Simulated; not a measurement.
Os4+, configuration [Xe] 4f14 5d3.5 6p0.5 (fractional occupations, a model configuration).

Calculated with a radial shooting solver on a logarithmic mesh with Libxc functionals: Dirac Kohn-Sham, BLYP, spin-unpolarised, spherical densities, finite nucleus; open shells fill j = l - 1/2 first; Fermi nuclear charge, rms radius 5.4126 fm.

Energy parts (hartree):
total: -17275.8784
kinetic: 19601.4835
electron-nucleus: -43151.9464
Hartree: 6614.8658
exchange-correlation: -340.2814

Orbitals (lengths in bohr, moments of r in powers of bohr):
orbital  occ.  eigenvalue (hartree)      <r>       <r^4>
1s1/2       2             -2711.765  0.01774   5.126e-07
2s1/2       2             -473.4366  0.07426  0.00007586
2p1/2       2             -453.4809  0.06130  0.00004542
2p3/2       4             -397.1957  0.06949  0.00006778
3s1/2       2             -111.5141   0.1934    0.002785
3p1/2       2             -102.5603   0.1835    0.002444
3p3/2       4             -90.28639   0.1986    0.003286
3d3/2       4             -75.24163   0.1734    0.002209
3d5/2       6             -72.58244   0.1781    0.002416
4s1/2       2             -24.91276   0.4317     0.06436
4p1/2       2             -21.15111   0.4357     0.06965
4p3/2       4             -18.26636   0.4693     0.09342
4d3/2       4             -12.08356   0.4824      0.1166
4d5/2       6             -11.54921   0.4938      0.1277
4f5/2       6              -3.72135   0.5508      0.3016
4f7/2       8              -3.61794   0.5588      0.3208
5s1/2       2              -5.09309   0.9990       1.814
5p1/2       2              -3.91764    1.083       2.607
5p3/2       4              -3.44962    1.174       3.593
5d3/2     3.5              -1.85352    1.508       10.93
5d5/2       0              -1.80087    1.546       12.03
6p1/2     0.5              -1.24659    2.617       82.19
6p3/2       0              -1.16492    2.784       104.4

The highest occupied level is 6p1/2 at -33.921 eV. The configuration is held as typed, so some empty levels lie below it. The density falls to 0.001 e/bohr^3 at r = 3.51 bohr. Summed over all electrons, <r^2> = 34.73 bohr^2, which gives a Langevin (diamagnetic) susceptibility term of -27.5 x 10^-6 cm^3/mol.

Cost: the calculation behind this took 0.15 s on one thread (processor not recorded).
